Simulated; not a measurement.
Starting geometry of a relaxation: C2H11NSi2 (intended: SMILES C[SiH2]NC[SiH3]), every atom displaced at random, sigma 0.30 A.

```xyz
16

C     -2.8089     0.8208     0.0585
Si    -1.4110    -0.0491     0.3833
N     -0.2120     0.0945    -0.9183
C      1.2444    -1.2108    -0.6938
Si     2.4305    -0.1496     0.5236
H     -3.2721     0.0523     0.6328
H     -3.7622     0.6259    -0.9126
H     -1.7335     2.0281    -0.3701
H     -0.4530    -0.0381     1.7230
H     -1.8322    -1.6541     0.8396
H      0.2437     1.1936    -0.8754
H      0.5009    -1.5375    -0.2565
H      2.0859    -0.4290    -2.0646
H      3.3558    -0.9896     0.4792
H      3.3816     1.4010    -0.2824
H      2.2421    -0.1583     1.7337
```
Charge 0, spin multiplicity 1.

### Question
Describe the outcome of relaxing it with PBE0/def2-TZVP, restricted.

### Answer
After 27 energy evaluations the energy has fallen by 412.5 kcal/mol and the intended bonds are there. Against the start: Newly counted as bonds: C1–H7 (1.37 → 1.09 Å), C1–H8 (1.67 → 1.09 Å), Si2–H10 (1.72 → 1.49 Å), N3–C4 (1.97 → 1.45 Å), C4–H13 (1.79 → 1.10 Å), Si5–H15 (1.99 → 1.49 Å). The end point (C1): very flat minimum (lowest mode 17 cm⁻¹; its symmetry is not resolved).

Final geometry:
Distances (Å): C1–Si2 1.865, C1–H6 1.093, C1–H7 1.092, C1–H8 1.093, Si2–N3 1.719, Si2–H9 1.497, Si2–H10 1.492, N3–C4 1.454, N3–H11 1.008, C4–Si5 1.890, C4–H12 1.096, C4–H13 1.099, Si5–H14 1.490, Si5–H15 1.490, Si5–H16 1.487; angles (°): Si2–C1–H6 110.2, Si2–C1–H7 111.3, Si2–C1–H8 111.1, H6–C1–H7 108.2, H6–C1–H8 107.5, H7–C1–H8 108.4, C1–Si2–N3 108.7, C1–Si2–H9 109.0, C1–Si2–H10 111.8, N3–Si2–H9 113.5, N3–Si2–H10 107.9, H9–Si2–H10 105.9, Si2–N3–C4 124.8, Si2–N3–H11 118.7, C4–N3–H11 114.2, N3–C4–Si5 112.4, N3–C4–H12 109.1, N3–C4–H13 111.4, Si5–C4–H12 108.3, Si5–C4–H13 110.0, H12–C4–H13 105.3, C4–Si5–H14 111.6, C4–Si5–H15 108.6, C4–Si5–H16 110.3, H14–Si5–H15 108.6, H14–Si5–H16 109.3, H15–Si5–H16 108.3.

Another start of this set ends 36.2 kcal/mol lower at this level (C[SiH2]N[SiH2]C; C1). Bonds are judged by distance (1.2 times the sum of covalent radii, 1.32 for bridging hydrogen, 1.5 where pieces are held stiffly; atoms across a flat four-ring of two O, N, S or halogen bridges, and doubly bridged s-block atoms, are not joined).
